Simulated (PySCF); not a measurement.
C2H6O2Si, SMILES C[SiH2]C(=O)O. Heavy atoms are numbered as in [CH3:1][SiH2:2][C:3](=[O:4])[OH:5]. Hydrogens are named by the atom that carries them.

The structure is a stationary point at B3LYP-D3(BJ)/def2-SVP. The values are those of a single conformer.

All values below come from ωB97X/def2-TZVP (PySCF).

Atomic charges (e), one atom of each kind:

| atom | IAO | meta-Löwdin | Mulliken | Löwdin |
|---|---|---|---|---|
| C1 (CH3) | ? | -0.59 | -0.49 | -0.45 |
| Si2 (SiH2) | ? | 0.63 | 0.31 | 0.33 |
| C3 | 0.30 | 0.33 | 0.23 | -0.58 |
| O4 | ? | -0.46 | -0.35 | 0.09 |
| O5 (OH) | -0.49 | -0.47 | -0.39 | 0.08 |
| H on C1 | 0.16 | 0.13 | 0.14 | 0.13 |
| H on Si2 | -0.13 | -0.10 | -0.03 | -0.03 |
| H on O5 | ? | 0.35 | 0.32 | 0.19 |

Question: What belongs in the gaps? (An estimate is asked for; the answer gives what the named calculation found.)

Answer: 
- C1 (CH3), IAO: -0.72
- Si2 (SiH2), IAO: 0.79
- O4, IAO: -0.47
- H on O5, IAO: 0.37

Question: Give the Mayer and Wiberg (Löwdin basis) orders of the bonds. (An estimate is asked for; the answer gives what the named calculation found.)

Answer: 
```csv
bond,Mayer,Wiberg
C1–Si2,0.99,1.24
Si2–C3,0.87,0.99
C3–O4,1.97,2.72
C3–O5,1.17,1.82
```
